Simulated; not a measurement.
Two members of one family (Ln(SMe)3), computed with an electronic-structure code in the gas phase; def2 core potentials for Ce, Pr, no spin–orbit coupling. The two geometries come from different levels. HOMO and LUMO are taken over both spins. With an open 4f shell the SCF may have ended above the lowest state. The structures are stationary points that may keep the symmetry of their start.

First: Ce(SMe)3 (doublet, charge 0, PBE-D4/def2-SVP geometry).

```
atom    x (Å)    y (Å)    z (Å)
 Ce1  -0.9488   0.3782   0.5752
  S2   0.6033   1.6261   2.3258
  C3   1.8099   1.4785   0.9511
  H4   1.4480   0.8790   0.0629
  H5   2.7240   0.9482   1.2848
  H6   2.0892   2.4759   0.5618
  S7  -2.2091   1.9167  -1.1406
  C8  -2.6330   0.3668  -2.0260
  H9  -2.2574  -0.5637  -1.5164
 H10  -2.1872   0.3594  -3.0398
 H11  -3.7328   0.2605  -2.1145
 S12   0.1005  -1.7559  -0.5791
 C13   1.1277  -2.0437   0.9193
 H14   0.9591  -1.2825   1.7248
 H15   2.2044  -2.0044   0.6606
 H16   0.9021  -3.0389   1.3501
```

| level | HOMO (eV) | LUMO (eV) | gap (eV) |
| --- | --- | --- | --- |
| PBE-D4/def2-SVP | -3.65 | -3.12 | 0.53 |
| PBE-D4/def2-TZVP | -3.78 | -3.26 | 0.53 |
| PBE0-D4/def2-TZVP | -6.42 | -1.86 | 4.56 |

Metal–donor distances: 3 × S 2.63 to 2.65 Å, 3 × C 2.99 to 3.21 Å.

Second: Pr(SMe)3 (triplet, charge 0, r2SCAN-D4/def2-SVP geometry).

```xyz
16

Pr   -1.277   -0.413    0.026
S    -0.264   -1.884    1.969
C     1.170   -0.789    1.688
H     1.047   -0.066    0.837
H     2.068   -1.372    1.432
H     1.378   -0.182    2.582
S    -3.025    1.443    0.626
C    -1.678    2.542    0.061
H    -0.764    2.002   -0.303
H    -1.344    3.198    0.878
H    -2.002    3.159   -0.790
S     0.261    0.015   -2.070
C     0.985   -1.641   -1.782
H     0.540   -2.172   -0.910
H     2.065   -1.560   -1.580
H     0.839   -2.280   -2.666
```

What does the change do? Estimate second minus first.


```csv
level,Δ HOMO (eV),Δ LUMO (eV),Δ gap (eV)
PBE-D4/def2-SVP,-0.84,-0.79,0.05
PBE-D4/def2-TZVP,-0.84,-0.77,0.06
PBE0-D4/def2-TZVP,-0.03,-0.35,-0.32
```

Metal–donor distances: 3 × S 2.62 to 2.64 Å, 3 × C 2.98 to 3.15 Å.

Wall-clock times with 16 atoms in the input: PBE-D4/def2-SVP single point (2 runs), 28 to 91 s each; PBE-D4/def2-TZVP single point (2 runs), 90 s to 2.6 min each; PBE-D4/def2-SVP relaxation, 4.6 min; PBE0-D4/def2-TZVP single point (2 runs), 4.3 to 19 min each; r2SCAN-D4/def2-SVP relaxation, 58 min. They ran on 4 threads of AMD EPYC or Arm Neoverse V2. Launch command: `dft run in.yaml --threads 4 --pin off --events-out ev --progress --plain --max-ram 6963MiB`. This isn't a like-for-like benchmark. The hosts were shared, and the program was a development build.
